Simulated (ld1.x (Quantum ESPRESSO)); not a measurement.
# Building the TM potential for molybdenum (PBE, scalar-relativistic).

ld1.x (Quantum ESPRESSO) 7.5 was run on this input:

```
&input
   title='Mo', zed=42., rel=1, dft='PBE', iswitch=3,
   config='[Kr] 4d5 5s0.5 5p0.5',
   nld=3, rlderiv=3.80, eminld=-2.0, emaxld=5.0, deld=0.02
 /
 &inputp
   pseudotype=2, tm=.true., lloc=0,
   nlcc=.true., rcore=1.50,
   file_pseudopw='Mo.UPF', file_wfcaegen='ae.wfc', file_wfcncgen='nc.wfc', file_beta='beta', file_chi='chi'
 /
3
5P  2  1   0.50   0.00  3.50  3.50  0.0
4D  3  2   5.00   0.00  1.65  1.65  0.0
5S  1  0   0.50   0.00  3.25  3.25  0.0
 &test
   configts(1)='4d5 5s0.5 5p0.5'
 /
```

Command:

```bash
ld1.x < Mo.in > Mo.out
```

Resulting log (shortened: banner, matrices, multipoles, cross overlaps and the repeated all-electron block are left out):

```
Program LD1 v.7.5
     --------------------------- All-electron run ----------------------------

     Mo
     scalar relativistic calculation

     atomic number is 42.00
     dft =PBE   lsd =0 sic =0 latt =0  beta=0.20 tr2=1.0E-14
     Exchange-correlation= PBE
                           (   1   4   3   4   0   0   0)
     mesh =1229 r(mesh) = 100.71859 a.u. xmin = -7.00 dx = 0.01250
     1 Ry =  13.60569312 eV, c = 137.03599908

     n l     nl                  e(Ry)          e(Ha)          e(eV)
     1 0     1S 1( 2.00)     -1456.9924      -728.4962    -19823.3912
     2 0     2S 1( 2.00)      -205.8189      -102.9094     -2800.3083
     2 1     2P 1( 6.00)      -183.9999       -92.0000     -2503.4466
     3 0     3S 1( 2.00)       -35.0750       -17.5375      -477.2190
     3 1     3P 1( 6.00)       -27.9243       -13.9622      -379.9301
     4 0     4S 1( 2.00)        -4.7814        -2.3907       -65.0538
     4 1     4P 1( 6.00)        -2.8812        -1.4406       -39.2001
     3 2     3D 1(10.00)       -16.2919        -8.1460      -221.6628
     4 2     4D 1( 5.00)        -0.3249        -0.1625        -4.4206
     5 0     5S 1( 0.50)        -0.3354        -0.1677        -4.5631
     5 1     5P 1( 0.50)        -0.1044        -0.0522        -1.4203

     final scf error:  1.5E-15 reached in  30 iterations

     Etot =   -8097.130331 Ry,   -4048.565166 Ha, -110167.070464 eV

     Ekin =    8348.842069 Ry,    4174.421035 Ha,  113591.783124 eV
     Encl =  -19512.171369 Ry,   -9756.085684 Ha, -265476.615807 eV
     Eh   =    3313.075930 Ry,    1656.537965 Ha,   45076.694393 eV
     Exc  =    -246.876961 Ry,    -123.438481 Ha,   -3358.932174 eV

     normalization and overlap integrals

     s(1S/1S) =  1.000000  <r> =   0.0352  <r2> =    0.0017  r(max) =   0.0229
     s(2S/2S) =  1.000000  <r> =   0.1537  <r2> =    0.0279  r(max) =   0.1303
     s(2P/2P) =  1.000000  <r> =   0.1340  <r2> =    0.0219  r(max) =   0.1041
     s(3S/3S) =  1.000000  <r> =   0.4289  <r2> =    0.2107  r(max) =   0.3819
     s(3P/3P) =  1.000000  <r> =   0.4306  <r2> =    0.2158  r(max) =   0.3771
     s(4S/4S) =  1.000000  <r> =   1.1078  <r2> =    1.3919  r(max) =   0.9874
     s(4P/4P) =  1.000000  <r> =   1.2379  <r2> =    1.7597  r(max) =   1.0777
     s(3D/3D) =  1.000000  <r> =   0.4153  <r2> =    0.2074  r(max) =   0.3246
     s(4D/4D) =  1.000000  <r> =   1.9732  <r2> =    4.9093  r(max) =   1.3838
     s(5S/5S) =  1.000000  <r> =   3.5488  <r2> =   14.5162  r(max) =   2.9295
     s(5P/5P) =  1.000000  <r> =   5.2699  <r2> =   32.9171  r(max) =   4.0545

     ------------------------ End of All-electron run ------------------------

     --------------------- Generating NC pseudopotential ---------------------

      Generating local pot.: lloc=0, matching radius rcloc =   3.2500

      Computing core charge for nlcc:

       r > 1.51 : true rho core
       r < 1.51 : rho core = a sin(br)/r    a=   5.85  b=   1.72

      Integrated core pseudo-charge :   7.16

      Wfc   5P  rcut= 3.534  Using Troullier-Martins method

      Wfc   4D  rcut= 1.669  Using Troullier-Martins method

     ------------------- End of pseudopotential generation -------------------

     Computing logarithmic derivative in   3.78520
     Computing logarithmic derivative in   3.78520
     Computing the partial wave expansion
       no projector for channel:   0
     R is outside the sphere for l=    1 j= 0.00
     R is outside the sphere for l=    2 j= 0.00

     ---------------------- Testing the pseudopotential ----------------------

     Mo
     scalar relativistic calculation

     atomic number is 42.00   valence charge is  6.00
     dft =PBE   lsd =0 sic =0 latt =0  beta=0.20 tr2=1.0E-14
     mesh =1229 r(mesh) = 100.71859 xmin = -7.00 dx = 0.01250

     n l     nl             e AE (Ry)        e PS (Ry)    De AE-PS (Ry)
     3 2     4D   1( 5.00)       -0.32491       -0.32491       -0.00000
     1 0     5S   1( 0.50)       -0.33538       -0.33538        0.00000
     2 1     5P   1( 0.50)       -0.10439       -0.10439       -0.00000

     eps = 7.3E-15  iter = 15

     Etot =   -8097.130331 Ry,   -4048.565166 Ha, -110167.070464 eV
     Etotps =   -23.844705 Ry,     -11.922352 Ha,    -324.423734 eV

     Ekin =      18.292938 Ry,       9.146469 Ha,     248.888102 eV
     Encl =     -23.422307 Ry,     -11.711154 Ha,    -318.676725 eV
     Ehrt =      14.469587 Ry,       7.234794 Ha,     196.868765 eV
     Ecxc =     -13.597177 Ry,      -6.798588 Ha,    -184.999016 eV
     (Ecc =      -8.051976 Ry,      -4.025988 Ha,    -109.552719 eV)
     Epseu=     -19.587746 Ry,      -9.793873 Ha,    -266.504859 eV

     ---------------------- End of pseudopotential test ----------------------
```

Generation and configuration tests took about 2 s on one core of a shared server CPU.

Transferability test of the new file with ld1.x, input:

```
&input
   title='Mo', zed=42., rel=1, dft='PBE', iswitch=2,
   config='[Kr] 4d5 5s0.5 5p0.5'
 /
 &test
   file_pseudo='Mo.UPF', nconf=8,
   configts(1)='4d5 5s0.5 5p0.5',
   configts(2)='4d5 5s1 5p0',
   configts(3)='4d5 5s0 5p0',
   configts(4)='4d4 5s0 5p0',
   configts(5)='4d3 5s0 5p0',
   configts(6)='4d4 5s1 5p1',
   configts(7)='4d4 5s1 5p0',
   configts(8)='4d5.5 5s0.5 5p0'
 /
```

```bash
ld1.x < Mo.test.in > Mo.test.out
```

Pseudopotential blocks of its output, shortened (energy terms left out; the distinct warnings before each block abridged to one line each):

```
     ---------------------- Testing the pseudopotential ----------------------

     n l     nl             e AE (Ry)        e PS (Ry)    De AE-PS (Ry)
     3 2     4D   1( 5.00)       -0.32491       -0.32491       -0.00000
     1 0     5S   1( 0.50)       -0.33538       -0.33538        0.00000
     2 1     5P   1( 0.50)       -0.10439       -0.10439       -0.00000

     eps = 7.0E-15  iter = 15

     Etot =   -8097.130331 Ry,   -4048.565166 Ha, -110167.070464 eV
     Etotps =   -23.844705 Ry,     -11.922352 Ha,    -324.423733 eV

     ---------------------- End of pseudopotential test ----------------------

          ---------------------- Testing the pseudopotential ----------------------

     n l     nl             e AE (Ry)        e PS (Ry)    De AE-PS (Ry)
     3 2     4D   1( 5.00)       -0.27582       -0.27570       -0.00013
     1 0     5S   1( 1.00)       -0.30034       -0.30009       -0.00024
     2 1     5P   1( 0.00)       -0.07669       -0.07668       -0.00001

     eps = 5.8E-15  iter = 10

     Etot =   -8097.243804 Ry,   -4048.621902 Ha, -110168.614336 eV
     Etotps =   -23.958137 Ry,     -11.979069 Ha,    -325.967065 eV
     dEtot_ae =      -0.113473 Ry
     dEtot_ps =      -0.113433 Ry,   Delta E=      -0.000040 Ry

     ---------------------- End of pseudopotential test ----------------------

          ---------------------- Testing the pseudopotential ----------------------

     n l     nl             e AE (Ry)        e PS (Ry)    De AE-PS (Ry)
     3 2     4D   1( 5.00)       -0.76541       -0.76384       -0.00157
     1 0     5S   1( 0.00)       -0.72238       -0.72412        0.00174
     2 1     5P   1( 0.00)       -0.43422       -0.43582        0.00161

     eps = 7.6E-17  iter =  7

     Etot =   -8096.737397 Ry,   -4048.368698 Ha, -110161.724320 eV
     Etotps =   -23.451062 Ry,     -11.725531 Ha,    -319.067954 eV
     dEtot_ae =       0.392934 Ry
     dEtot_ps =       0.393642 Ry,   Delta E=      -0.000708 Ry

     ---------------------- End of pseudopotential test ----------------------

          ---------------------- Testing the pseudopotential ----------------------

     n l     nl             e AE (Ry)        e PS (Ry)    De AE-PS (Ry)
     3 2     4D   1( 4.00)       -1.53074       -1.55194        0.02120  !
     1 0     5S   1( 0.00)       -1.30116       -1.30911        0.00795  !
     2 1     5P   1( 0.00)       -0.93263       -0.93470        0.00206

     eps = 2.2E-16  iter =  7

     Etot =   -8095.600994 Ry,   -4047.800497 Ha, -110146.262764 eV
     Etotps =   -22.306695 Ry,     -11.153348 Ha,    -303.498051 eV
     dEtot_ae =       1.529338 Ry
     dEtot_ps =       1.538009 Ry,   Delta E=      -0.008672 Ry

     ---------------------- End of pseudopotential test ----------------------

          Warning: n=3, l=2 expected 0 nodes, found 1
     ---------------------- Testing the pseudopotential ----------------------

     n l     nl             e AE (Ry)        e PS (Ry)    De AE-PS (Ry)
     3 2     4D   1( 3.00)       -2.41857       -2.48010        0.06153  !
     1 0     5S   1( 0.00)       -1.96231       -1.99270        0.03039  !
     2 1     5P   1( 0.00)       -1.51918       -1.52965        0.01047  !

     eps = 1.0E-16  iter =  7

     Etot =   -8093.635334 Ry,   -4046.817667 Ha, -110119.518600 eV
     Etotps =   -20.300621 Ry,     -10.150310 Ha,    -276.204015 eV
     dEtot_ae =       3.494998 Ry
     dEtot_ps =       3.544084 Ry,   Delta E=      -0.049086 Ry

     ---------------------- End of pseudopotential test ----------------------

          ---------------------- Testing the pseudopotential ----------------------

     n l     nl             e AE (Ry)        e PS (Ry)    De AE-PS (Ry)
     3 2     4D   1( 4.00)       -0.50858       -0.52572        0.01714  !
     1 0     5S   1( 1.00)       -0.42105       -0.42083       -0.00021
     2 1     5P   1( 1.00)       -0.15369       -0.15146       -0.00222

     eps = 4.6E-15  iter = 17

     Etot =   -8096.968939 Ry,   -4048.484469 Ha, -110164.874606 eV
     Etotps =   -23.675154 Ry,     -11.837577 Ha,    -322.116884 eV
     dEtot_ae =       0.161393 Ry
     dEtot_ps =       0.169550 Ry,   Delta E=      -0.008158 Ry

     ---------------------- End of pseudopotential test ----------------------

          ---------------------- Testing the pseudopotential ----------------------

     n l     nl             e AE (Ry)        e PS (Ry)    De AE-PS (Ry)
     3 2     4D   1( 4.00)       -0.93829       -0.95172        0.01343  !
     1 0     5S   1( 1.00)       -0.80656       -0.80633       -0.00023
     2 1     5P   1( 0.00)       -0.49297       -0.49002       -0.00295

     eps = 3.1E-15  iter = 16

     Etot =   -8096.651146 Ry,   -4048.325573 Ha, -110160.550817 eV
     Etotps =   -23.360179 Ry,     -11.680090 Ha,    -317.831430 eV
     dEtot_ae =       0.479185 Ry
     dEtot_ps =       0.484525 Ry,   Delta E=      -0.005340 Ry

     ---------------------- End of pseudopotential test ----------------------

          ---------------------- Testing the pseudopotential ----------------------

     n l     nl             e AE (Ry)        e PS (Ry)    De AE-PS (Ry)
     3 2     4D   1( 5.50)       -0.21805       -0.21524       -0.00282
     1 0     5S   1( 0.50)       -0.27516       -0.27697        0.00181
     2 1     5P   1( 0.00)       -0.06482       -0.06639        0.00157

     eps = 2.6E-16  iter =  9

     Etot =   -8097.223237 Ry,   -4048.611618 Ha, -110168.334509 eV
     Etotps =   -23.936299 Ry,     -11.968150 Ha,    -325.669942 eV
     dEtot_ae =      -0.092906 Ry
     dEtot_ps =      -0.091595 Ry,   Delta E=      -0.001311 Ry

     ---------------------- End of pseudopotential test ----------------------
```
